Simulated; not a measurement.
Reactions of `N[SiH]([GaH2])[TeH]`.

Calculated with an electronic-structure code (gas phase, PBE0-D4/def2-TZVP geometries, no zero-point term in ΔE). CCSD(T)/CBS is the MP2 limit (def2-TZVPP, def2-QZVPP) plus CCSD(T) − MP2 in def2-TZVPP, frozen cores. This one scheme is used for every species, atoms too. For atomizations the MP2-based limit and the directly extrapolated one differ by several kJ/mol either way, and by 10 to 25 for some Ge, Se and Sn compounds, so smaller differences from it don't rank the levels. Open shells (•) are unrestricted, without spin–orbit coupling. Spin–orbit coupling would lower the free atoms: a little for Si; clearly for Ga; strongly for Te. Elements past krypton have def2 core potentials. Bonds to Ga, Se, Te are less sure, by a few kJ/mol each and by 10 to 20 or more in all where they break to atoms, as the def2 sets lack core-valence functions. Scalar relativity is left out up to krypton. One conformer a species, not always the lowest. Close contacts that the SMILES don't draw, and that count in the energies: Te···Ga 2.88 Å in `N[SiH]([GaH2])[TeH]`.

```csv
reaction,CCSD(T)/CBS(def2) (kcal/mol)
`N[SiH]([GaH2])[TeH]` + `C1=NC1` → `[GaH2][C]1=NC1` + `N[SiH2][TeH]`,?
`N[SiH]([GaH2])[TeH]` + `C#C` → `C#C[SiH](N)[GaH2]` + H₂Te,13.8
`N[SiH]([GaH2])[TeH]` + CH₄ → `C[SiH](N)[TeH]` + `[GaH3]`,11.4
`N[SiH]([GaH2])[TeH]` + H₂ → `N[SiH2][TeH]` + `[GaH3]`,6.6
`N[SiH]([GaH2])[TeH]` + `NC[SiH3]` → `[SiH3]C[NH][GaH2]` + `N[SiH2][TeH]`,?
`N[SiH]([GaH2])[TeH]` + PH₃ → `P[TeH]` + `N[SiH2][GaH2]`,?
`N[SiH]([GaH2])[TeH]` + `C=CC` → `C=CC[TeH]` + `N[SiH2][GaH2]`,32.2
`N[SiH]([GaH2])[TeH]` + `C[SiH2]O` → `C[SiH2][O][GaH2]` + `N[SiH2][TeH]`,-10.5
`N[SiH]([GaH2])[TeH]` + `CC[SeH]` → `CC([SeH])[TeH]` + `N[SiH2][GaH2]`,32.1
`N[SiH]([GaH2])[TeH]` → Ga• + 6 H• + N• + Si• + Te•,664.3
```

(1) Fill in the missing values. (Estimate.)

Largest T1 diagnostic: 0.015, for `[SiH3]C[NH][GaH2]`.

Results:

(1) The program gave: `N[SiH]([GaH2])[TeH]` + `C1=NC1` → `[GaH2][C]1=NC1` + `N[SiH2][TeH]`: +5.0 kcal/mol; `N[SiH]([GaH2])[TeH]` + `NC[SiH3]` → `[SiH3]C[NH][GaH2]` + `N[SiH2][TeH]`: -4.7 kcal/mol; `N[SiH]([GaH2])[TeH]` + PH₃ → `P[TeH]` + `N[SiH2][GaH2]`: +16.9 kcal/mol.

Wall times of runs on species here (2 to 12 atoms): PBE0-D4/def2-TZVPP single point (22 runs), 0.05 to 8.5 s each; MP2/def2-QZVPP single point (15 runs), 5.5 to 32 s each; PBE0-D4/def2-TZVP relaxation (22 runs), 0.15 s to 1.8 min each; PBE0-D4/def2-TZVP vibrational analysis (21 runs), 0.15 s to 4.3 min each. They ran on 2 to 4 threads of various AMD EPYC, Arm Neoverse and Intel Xeon processors (where recorded). Some hosts were shared, and the program was a development build.
